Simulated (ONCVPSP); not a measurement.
# PBEsol ONCV dataset for Mn, scalar-relativistic all-electron reference.

```
Element                 : Mn
Generator               : ONCVPSP 4.0.1
Type                    : optimised norm-conserving Vanderbilt (ONCV)
Functional              : PBEsol
Relativity              : scalar-relativistic
Frozen core             : [Ne] 3s2
Valence charge          : 13
Reference configuration : 3p6 3d5 4s2
Partial waves           : 4s: rc 2.35 bohr, ncon 5, nbas 9, qcut 2.8 1/bohr, 2 projectors, debl 3.1 Ha; 3p: rc 1.25 bohr, ncon 4, nbas 9, qcut 8.7 1/bohr, 2 projectors, debl 2.1 Ha; 3d: rc 1.25 bohr, ncon 3, nbas 8, qcut 10.1 1/bohr, 2 projectors, debl 1.9 Ha
Local potential         : polynomial inside 1.15 bohr (lpopt 5, dvloc0 2 Ha)
Core correction         : Teter function, fcfact 3.5, rcfact 1.75
```

All-electron outer shells of the reference configuration (PBEsol, scalar-relativistic, ld1.x):

| shell | level (eV) | outermost node (bohr) | outermost maximum (bohr) |
| --- | --- | --- | --- |
| 3s | -85.64 | 0.34 | 0.74 |
| 3p | -54.48 | 0.31 | 0.75 |
| 3d | -6.79 | – | 0.76 |
| 4s | -5.12 | 1.05 | 2.51 |

Q: Does the generator finish with these settings?

A: Yes, a potential is produced and its reference levels are reproduced.

Q: Estimate the cutoffs (Ha) at which the residual kinetic energy of the hardest occupied pseudo-wave falls to 1 and 0.1 mHa per electron.

A: 45 Ha and 55 Ha.

Q: Does the potential have ghost states?

A: No bound ghost flagged; GHOST(+) flagged for s at 26.8 eV.

Q: Which valence shell sets the plane-wave cutoff?

A: 3d: 45 Ha for 1 mHa per electron, against 29 Ha for 3p.

Its largest configuration-test error is -31 meV (3p6 3d5 4s0). 1 of 4 tests not solved or not reliable.

Time and hardware: the ONCVPSP run behind this took 5.3 s of wall time on one thread (processor not recorded).
